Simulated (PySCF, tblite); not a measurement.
Isomers of C5H10O3Si. Calculated harmonic vibrations of the isolated species, GFN2-xTB (tblite), most abundant isotopes, no scaling. Against measured fundamentals such values can be off by several per cent, at times by over 20. Modes of hydrogen on silicon can be 10 to 20 % off. One conformer each.

Electronic energies: PBE0/pcSseg-1 single points on the GFN2-xTB geometries (PySCF, gas phase).

| SMILES | electronic energy, lowest = 0 (kJ/mol) |
| --- | --- |
| O=C1CO[C@H](CCO)[SiH2]1 | 157.1 |
| C=CO[SiH2]CC(=O)OC | 0.0 |
| COC(=O)O[C@H]1CC[SiH2]1 | 77.1 |

Problem. How do GFN2-xTB zero-point energies change the relative energies?

Solution. 
| SMILES | ZPE (kJ/mol) | of it from modes above 1550 cm⁻¹ | electronic (kJ/mol) | with ZPE, lowest = 0 (kJ/mol) | lowest mode (cm⁻¹) | rings |
| --- | --- | --- | --- | --- | --- | --- |
| C=CO[SiH2]CC(=O)OC | 368.1 | 193.7 | 0.0 | 0.0 | 23 | 0 |
| COC(=O)O[C@H]1CC[SiH2]1 | 373.7 | 181.5 | 77.1 | 82.8 | 17 | 1 |
| O=C1CO[C@H](CCO)[SiH2]1 | 375.0 | 181.5 | 157.1 | 164.0 | 65 | 1 |

The zero-point energies span 6.9 kJ/mol, from `C=CO[SiH2]CC(=O)OC` to `O=C1CO[C@H](CCO)[SiH2]1`. The order is unchanged.

Problem. And how do the electronic energies of GFN2-xTB itself compare?

Solution. `C=CO[SiH2]CC(=O)OC` 0.0; `COC(=O)O[C@H]1CC[SiH2]1` 89.3; `O=C1CO[C@H](CCO)[SiH2]1` 194.6 kJ/mol, lowest = 0. Against the energies above, taken from the same isomer `C=CO[SiH2]CC(=O)OC`, the largest difference is 37.5 kJ/mol.

Wall times with 19 atoms in the input: PBE0/pcSseg-1 NMR shielding in PySCF (3 runs), 51 to 89 s each. They ran on one thread of Arm Neoverse N1 or Intel Xeon Platinum 8488C. The hosts were shared, so the times are rough.
